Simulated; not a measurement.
Consider the substitution at a C–C bond: `Cc1ccc(C(C)(C)C)cc1` + NH₃ → `Cc1ccc(N)cc1` + `CC(C)C`.

Computed with an electronic-structure code on PBE0-D4/def2-TZVP structures; ΔE is electronic, products minus reactants. CCSD(T)/CBS is the MP2 limit (def2-TZVPP, def2-QZVPP) plus CCSD(T) − MP2 in def2-TZVPP, frozen cores. This one scheme is used for every species. DFT in def2-TZVPP. B3LYP here is the variant with VWN-RPA as its local correlation; programs differ in this. Each species was taken in one conformer, which may not be the lowest.

`Cc1ccc(C(C)(C)C)cc1`:

Cartesian coordinates in Å:
```
C -2.235 0.701 -3.409
C -1.426 0.466 -2.171
C -0.803 1.508 -1.500
C -0.048 1.283 -0.356
C 0.115 0.006 0.165
C 0.932 -0.284 1.417
C 2.067 -1.252 1.070
C 0.027 -0.922 2.476
C 1.546 0.980 2.010
C -0.514 -1.040 -0.514
C -1.266 -0.817 -1.652
H -2.316 1.766 -3.634
H -1.784 0.210 -4.276
H -3.248 0.302 -3.303
H -0.908 2.521 -1.876
H 0.417 2.132 0.130
H 1.685 -2.197 0.678
H 2.730 -0.820 0.317
H 2.660 -1.476 1.962
H 0.600 -1.143 3.381
H -0.791 -0.248 2.745
H -0.412 -1.856 2.120
H 0.781 1.702 2.307
H 2.225 1.469 1.307
H 2.122 0.723 2.902
H -0.419 -2.055 -0.146
H -1.740 -1.657 -2.150
```

NH₃:

Cartesian coordinates in Å:
```
N 0.025 -0.010 0.281
H 0.088 -0.931 -0.135
H -0.863 0.385 -0.003
H 0.750 0.556 -0.142
```

`Cc1ccc(N)cc1`:

Cartesian coordinates in Å:
```
C 1.967 0.517 1.784
C 0.878 0.230 0.795
C 0.244 -1.008 0.752
C -0.782 -1.270 -0.137
C -1.216 -0.291 -1.031
N -2.283 -0.529 -1.888
C -0.585 0.951 -0.999
C 0.441 1.198 -0.103
H 2.673 1.254 1.395
H 2.527 -0.387 2.032
H 1.562 0.916 2.720
H 0.564 -1.792 1.432
H -1.256 -2.247 -0.142
H -2.443 -1.498 -2.109
H -2.305 0.052 -2.710
H -0.902 1.730 -1.685
H 0.916 2.174 -0.106
```

`CC(C)C`:

Z-matrix (Å, degrees):
```
C
C 1 1.522
H 1 1.093 2 111.4
H 1 1.093 2 111.4 3 120.6
H 1 1.095 2 110.6 3 -119.7
C 2 1.522 1 111.0 3 -178.3
C 2 1.522 1 111.0 3 57.8
H 2 1.098 1 107.9 3 -60.2
H 6 1.093 2 111.4 1 178.4
H 6 1.095 2 110.6 1 -61.9
H 6 1.093 2 111.4 1 57.8
H 7 1.093 2 111.4 1 -178.3
H 7 1.095 2 110.6 1 62.0
H 7 1.093 2 111.4 1 -57.7
```

```json
{"level": "BLYP-D4", "ΔE (kJ/mol)": "6.0", "difference from CCSD(T)/CBS": "-17.5"}
{"level": "B97M-V", "ΔE (kJ/mol)": "9.8", "difference from CCSD(T)/CBS": "-13.7"}
{"level": "ωB97X-V", "ΔE (kJ/mol)": "10.9", "difference from CCSD(T)/CBS": "-12.6"}
{"level": "ωB97M-V", "ΔE (kJ/mol)": "14.6", "difference from CCSD(T)/CBS": "-8.9"}
{"level": "B3LYP", "ΔE (kJ/mol)": "-12.9", "difference from CCSD(T)/CBS": "-36.4"}
{"level": "BHLYP", "ΔE (kJ/mol)": "-7.1", "difference from CCSD(T)/CBS": "-30.6"}
{"level": "HF/def2-SVP", "ΔE (kJ/mol)": "-18.6", "difference from CCSD(T)/CBS": "-42.1"}
{"level": "MP2/def2-SVP", "ΔE (kJ/mol)": "19.7", "difference from CCSD(T)/CBS": "-3.8"}
{"level": "CCSD/def2-SVP", "ΔE (kJ/mol)": "8.3", "difference from CCSD(T)/CBS": "-15.2"}
{"level": "CCSD(T)/def2-SVP", "ΔE (kJ/mol)": "12.9", "difference from CCSD(T)/CBS": "-10.6"}
{"level": "CCSD/def2-TZVPP", "ΔE (kJ/mol)": "18.4", "difference from CCSD(T)/CBS": "-5.1"}
{"level": "CCSD(T)/def2-TZVPP", "ΔE (kJ/mol)": "23.5", "difference from CCSD(T)/CBS": "0.0"}
{"level": "HF/def2-QZVPP", "ΔE (kJ/mol)": "-11.1", "difference from CCSD(T)/CBS": "-34.6"}
{"level": "MP2/def2-QZVPP", "ΔE (kJ/mol)": "32.1", "difference from CCSD(T)/CBS": "8.6"}
{"level": "MP2/CBS(def2)", "ΔE (kJ/mol)": "32.1", "difference from CCSD(T)/CBS": "8.6"}
{"level": "CCSD/CBS(def2)", "ΔE (kJ/mol)": "18.4", "difference from CCSD(T)/CBS": "-5.1"}
{"level": "CCSD(T)/CBS", "ΔE (kJ/mol)": "23.5", "difference from CCSD(T)/CBS": "0"}
```

Largest T1 diagnostic among the species: 0.011.

From BLYP to BHLYP (50 % exact exchange), in def2-TZVPP and without D4, ΔE moves by +11.4 kJ/mol. At CCSD(T), def2-SVP lies −10.6 kJ/mol from the extrapolated value and def2-TZVPP +0.0 kJ/mol.

CCSD(T)/CBS has its own doubt, a few kJ/mol and more with outer-core shells, so smaller differences from it don't rank the levels.

Wall-clock times of runs on species here (4 to 27 atoms): BLYP-D4/def2-TZVPP single point (4 runs), 0.46 to 7 s each on 2 to 4 threads, plus one NVIDIA H100 GPU for 2 of the runs; B97M-V/def2-TZVPP single point (4 runs), 1.2 to 6 s each on 2 to 4 threads, plus one NVIDIA H100 GPU for 2 of the runs; wB97X-V/def2-TZVPP single point (4 runs), 1.9 to 13 s each on 2 to 4 threads, plus one NVIDIA H100 GPU for 2 of the runs; CCSD(T)/def2-QZVPP single point, 10 s on 2 threads; PBE0-D4/def2-TZVP relaxation (4 runs), 2.4 to 93 s each on 2 to 4 threads, plus one NVIDIA H100 GPU for 2 of the runs; PBE0-D4/def2-TZVP vibrational analysis (2 runs), 7.5 to 83 s each on 2 to 4 threads. They ran on AMD EPYC 7R13 or Intel Xeon 6975P-C. The hosts and some GPUs were shared, and the program was a development build.
